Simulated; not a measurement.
Harmonic frequencies (cm⁻¹) at PBE0-D4/def2-TZVP from the program: 211, 223, 264, 294, 311, 443, 672, 745, 813, 841, 1163, 3872.

Each molecule was computed in one conformer, which needn't be the lowest.

(1) Which molecule is it?
A. `[O]=[V]([OH])([F])[F]`
B. `[NH]=[V]([F])([Cl])[Cl]`
C. `[NH]=[V]([NH2])([Cl])[Cl]`
D. `[NH2][V](=[O])([F])[Cl]`

Answers

(1) A.

Wall-clock times of runs on species here: PBE0-D4/def2-TZVP vibrational analysis (4 runs), 53 s to 4.2 min each. They ran on 4 threads of various AMD EPYC, Arm Neoverse and Intel Xeon processors (where recorded). Some shared hosts; development build.
